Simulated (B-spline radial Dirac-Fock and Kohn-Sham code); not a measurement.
# L-shell conversion coefficients of Pa against transition energy

Model: a Dirac-Hartree-Slater potential of the neutral atom with a Latter tail (no hole, which puts coefficients of high multipoles low close above an edge), finite nucleus with surface currents. Program: a radial B-spline solver. Subshells within 1 keV of threshold and pair formation are left out.

| energy (keV) | E1 | E3 | E4 | E5 | M4 | M5 |
| --- | --- | --- | --- | --- | --- | --- |
| 24.5 | 3.70 | 697000 | 1.37e+07 | 1.43e+08 | 2.99e+08 | 7.26e+09 |
| 28 | 2.63 | 323000 | 6.99e+06 | 9.03e+07 | 1.10e+08 | 2.78e+09 |
| 50 | 0.577 | 11600 | 240000 | 3.66e+06 | 1.57e+06 | 3.35e+07 |
| 73.9 | 0.205 | 1260 | 21400 | 282000 | 99700 | 1.65e+06 |
| 77.5 | 0.181 | 961 | 15900 | 205000 | 71800 | 1.15e+06 |
| 77.9 | 0.179 | 934 | 15400 | 198000 | 69200 | 1.10e+06 |
| 100 | 0.0926 | 231 | 3260 | 36500 | 12700 | 167000 |
| 101 | 0.0902 | 219 | 3060 | 34100 | 11900 | 155000 |
| 124 | 0.0528 | 70.6 | 862 | 8470 | 3080 | 33900 |
| 171 | 0.0232 | 12.5 | 122 | 973 | 406 | 3380 |
| 200 | 0.0156 | 5.52 | 48.1 | 345 | 157 | 1140 |
| 313 | 0.00533 | 0.595 | 3.74 | 19.9 | 12.5 | 61.3 |
| 448 | 0.00240 | 0.118 | 0.570 | 2.40 | 2.00 | 7.30 |
| 477 | 0.00210 | 0.0903 | 0.418 | 1.69 | 1.48 | 5.14 |
| 500 | 0.00190 | 0.0743 | 0.333 | 1.30 | 1.18 | 3.97 |
| 521 | 0.00175 | 0.0629 | 0.273 | 1.04 | 0.977 | 3.17 |
| 879 | 0.000629 | 0.00947 | 0.0286 | 0.0787 | 0.104 | 0.239 |
| 899 | 0.000603 | 0.00881 | 0.0262 | 0.0712 | 0.0957 | 0.216 |
| 960 | 0.000535 | 0.00718 | 0.0205 | 0.0536 | 0.0743 | 0.162 |
| 1000 | 0.000496 | 0.00634 | 0.0176 | 0.0451 | 0.0637 | 0.135 |
| 1010 | 0.000488 | 0.00615 | 0.0170 | 0.0432 | 0.0613 | 0.130 |
| 1030 | 0.000471 | 0.00580 | 0.0159 | 0.0398 | 0.0570 | 0.119 |
| 1470 | 0.000252 | 0.00217 | 0.00490 | 0.0102 | 0.0164 | 0.0291 |
| 1540 | 0.000233 | 0.00193 | 0.00426 | 0.00870 | 0.0140 | 0.0245 |
| 1980 | 0.000152 | 0.00105 | 0.00209 | 0.00385 | 0.00637 | 0.0102 |
| 2000 | 0.000150 | 0.00102 | 0.00203 | 0.00374 | 0.00618 | 0.00988 |
| 2180 | 0.000130 | 0.000839 | 0.00162 | 0.00289 | 0.00478 | 0.00746 |

Q: How fast do they fall between 1980 and 2180 keV?

A: As powers of the energy: E1 E^-1.66, E3 E^-2.31, E4 E^-2.65, E5 E^-3.00, M4 E^-2.99, M5 E^-3.27. Within one type (E or M) the higher multipoles fall faster.

Values without a named source are computed, but for edge energies of neutral atoms, which are taken from tables.
